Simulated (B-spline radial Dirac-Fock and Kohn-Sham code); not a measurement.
## What relativity does to the binding energies of Pa⁴⁷⁺

System: Pa⁴⁷⁺, configuration [Kr] 4d8.

Both columns are ΔSCF binding energies of the configuration average from a radial atomic solver: non-relativistic Hartree-Fock with a point nucleus, and Dirac-Fock with a finite nucleus and the Coulomb interaction alone, averaged over the two j levels with weights 2j+1.

```tsv
shell	Hartree-Fock (eV)	Dirac-Fock (eV)	shift (eV)	shift (%)
1s	101023.1	115570.8	+14547.70	+14.40
2s	19462.3	23479.8	+4017.53	+20.64
2p	18869.7	20262.9	+1393.16	+7.38
3s	6541.8	7609.8	+1067.95	+16.33
3p	6260.0	6681.3	+421.37	+6.73
4s	3005.8	3362.6	+356.77	+11.87
4p	2871.8	3019.8	+148.04	+5.15
4d	2636.0	2646.6	+10.60	+0.40
```

Relativity binds 1s, 2s, 2p, 3s, 3p, 4s, 4p, 4d more strongly, among those listed most of all 2s in relative terms.

Values without a named source are computed, but for edge energies of neutral atoms, which are taken from tables.
